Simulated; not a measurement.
`C[Si](C)(N)O` + H₂S → `C[Si](C)(N)S` + H₂O  (ligand exchange at the Si–O bond)

Gas-phase electronic energies from the program, PBE0-D4/def2-TZVP geometries. CBS: MP2 limit from def2 TZ/QZ plus the TZ coupled-cluster correction, frozen cores. This one scheme is used for every species. DFT in def2-TZVPP. One conformer a species, not always the lowest.

```json
{"level": "PBE0-D4", "ΔE (eV)": "0.33"}
{"level": "CCSD(T)/def2-TZVPP", "ΔE (eV)": "0.45"}
{"level": "MP2/CBS(def2)", "ΔE (eV)": "0.34"}
{"level": "CCSD/CBS(def2)", "ΔE (eV)": "0.43"}
```

Q: What does CCSD(T)/CBS give? (Best estimate.)

A: Computed: +0.39 eV. The listed levels differ from it by -0.06, 0.06, -0.05, 0.04 eV.

Largest T1 diagnostic among the species: 0.010.

In def2-TZVPP, CCSD(T) changes the Hartree–Fock value by −0.15 eV (the triples alone add −0.03 eV) and MP2 changes it by −0.21 eV. The D4 term adds −0.08 eV with B3LYP and −0.04 eV with PBE0; it sums over pairs of atoms, weighted by their polarisabilities, and B3LYP, whose exchange is more repulsive, gets the larger term.

B3LYP here is the variant with VWN-RPA as its local correlation; programs differ in this.

CCSD(T)/CBS has its own doubt, a few kJ/mol and more with outer-core shells, so smaller differences from it don't rank the levels.

Wall times of runs on species here: PBE0-D4/def2-TZVP relaxation (4 runs), 0.6 s to 2.1 min each. They ran on 2 to 4 threads of AMD EPYC 7R13 or Arm Neoverse V1 (where recorded), plus one NVIDIA H100 GPU for one of the runs. Some shared hosts and GPUs; development build.
